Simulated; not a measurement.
Computed with an electronic-structure code on PBE0-D4/def2-TZVP structures; ΔE is electronic, products minus reactants. CCSD(T)/CBS is the MP2 limit (def2-TZVPP, def2-QZVPP) plus CCSD(T) − MP2 in def2-TZVPP, frozen cores. This one scheme is used for every species, atoms too. Functionals use def2-TZVPP. B3LYP here is the variant with VWN-RPA as its local correlation; programs differ in this. Open shells (•) are unrestricted, without spin–orbit coupling. Spin–orbit coupling would lower the free atoms: a little for O, Si. Scalar relativity is left out up to krypton. Each species was taken in one conformer, which may not be the lowest.

Consider the atomization: `O[SiH2][Zn][SiH3]` → 6 H• + O• + 2 Si• + Zn (atom).

`O[SiH2][Zn][SiH3]`:

```xyz
10

O    -1.800    2.415   -0.625
Si   -1.709    0.793   -0.991
Zn    0.128   -0.347    0.084
Si    1.955   -1.470    1.162
H    -1.043    2.955   -0.852
H    -1.666    0.605   -2.477
H    -3.020    0.245   -0.543
H     2.946   -0.510    1.732
H     2.708   -2.351    0.221
H     1.500   -2.336    2.289
```

Question: What is ΔE at CCSD(T)/CBS? (An estimate is asked.)

Answer: the program gave: +29.21 eV.

Question: What do these levels give: PBE-D4, B3LYP-D4, ωB97M-V, B2PLYP, PBE0, MP2/def2-TZVPP? (Estimate.)

Answer: Computed: PBE-D4 28.94, B3LYP-D4 28.92, ωB97M-V 29.18, B2PLYP 28.62, PBE0 28.57, MP2/def2-TZVPP 28.43 eV.

Largest T1 diagnostic among the species: 0.017.

In def2-TZVPP, CCSD(T) changes the Hartree–Fock value by +6.95 eV (the triples alone add +0.32 eV) and MP2 by +7.04 eV; breaking electron pairs costs correlation energy, which Hartree–Fock lacks. From PBE to PBE0 (25 % exact exchange), in def2-TZVPP and without D4, ΔE moves by −0.18 eV: exact exchange takes away binding that semilocal exchange gives to molecules. The D4 term adds +0.30 eV with B3LYP and +0.16 eV with PBE0; it sums over pairs of atoms, weighted by their polarisabilities, and B3LYP, whose exchange is more repulsive, gets the larger term.

For atomizations the MP2-based limit and the directly extrapolated one differ by several kJ/mol either way, and by 10 to 25 for some Ge, Se and Sn compounds, so smaller differences from it don't rank the levels.

Wall-clock times of runs on species here (10 atoms): PBE-D4/def2-TZVPP single point, 2.1 s; PBE0-D4/def2-TZVPP single point, 3.4 s; B3LYP-D4/def2-TZVPP single point, 5 s; wB97M-V/def2-TZVPP single point, 9.5 s; PBE0-D4/def2-TZVP relaxation, 24 s. They ran on 4 threads of Intel Xeon Platinum 8375C. The hosts were shared with other jobs. The program was a development build.
